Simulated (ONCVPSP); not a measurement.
# Logarithmic derivatives: francium (Fr), ONCV

```
Element                 : francium
Generator               : ONCVPSP 4.0.1
Type                    : optimised norm-conserving Vanderbilt (ONCV)
Functional              : PBEsol
Relativity              : scalar-relativistic
Frozen core             : [Xe] 4f14 5d10
Valence charge          : 9
Reference configuration : 6s2 6p6 6d0.5 7s0.5
Partial waves           : 6s+7s: rc 2.75 bohr, ncon 4, nbas 7, qcut 5.8 1/bohr, 3 projectors, debl 1.3 Ha; 6p: rc 3.88 bohr, ncon 5, nbas 10, qcut 3 1/bohr, 2 projectors, debl 1.5 Ha; 6d: rc 4.00 bohr, ncon 4, nbas 7, qcut 2 1/bohr, 1 projector; f scattering state at 0.38 Ha: rc 3.55 bohr, ncon 4, nbas 9, qcut 2.7 1/bohr, 2 projectors, debl 0.5 Ha
Local potential         : polynomial inside 2.20 bohr (lpopt 5, dvloc0 2 Ha)
Core correction         : Teter function, fcfact 2.75, rcfact 1.75
```

The phase is arctan(r·R′/R) of the radial function R(r), unwrapped; energies in Ha, scanned from -3 to 5 Ha. A pole is an energy at which the radial function vanishes at the test radius. The pseudo phase is shifted by a multiple of π to meet the all-electron one at the reference energy, and phase errors are pseudo minus all-electron; the curves can meet again beyond the range given. Levels narrower than the energy grid can be missing from the lists of poles. Where the grid stepped over a known ghost or core level, its pole and its step of π were put in at the level’s energy.

```tsv
channel	radius (bohr)	reference energy (Ha)	poles, all-electron	poles, pseudo	unbroken range about the reference energy with phases within 0.05 rad	phase error 1 Ha above the reference energy (rad)
s	2.80	-0.09	-0.89, 2.57	-0.89, 2.57	below 4.7	+0.000
p	3.93	-0.46	-0.41, 1.16, 3.58	-0.41, 1.16, 3.08	below 1.9	-0.001
d	4.05	-0.02	-2.13, 0.30, 1.87, 4.28	0.31, 1.87, 3.54	-2.1 to 0.8	+0.102
f	3.59	0.38	0.43, 1.72, 4.07	0.43, 1.70	below 2.4	-0.005
```

Phases in the f channel:

```csv
E (Ha),all-electron,pseudo
-2.98,1.447,1.445
-2.54,1.436,1.434
-2.10,1.422,1.420
-1.66,1.402,1.400
-1.22,1.373,1.370
-0.78,1.323,1.319
-0.34,1.208,1.200
0.10,0.358,0.326
0.54,-1.760,-1.761
0.98,-4.167,-4.168
1.42,-4.620,-4.625
1.86,-4.750,-4.756
2.30,-4.921,-4.899
2.74,-6.876,-5.469
3.18,-7.693,-7.394
3.62,-7.798,-7.665
4.06,-7.853,-7.747
4.50,-7.904,-7.790
4.94,-7.989,-7.819
```

Cost: the ONCVPSP run behind this took 9.5 s of wall time on one thread (processor not recorded).
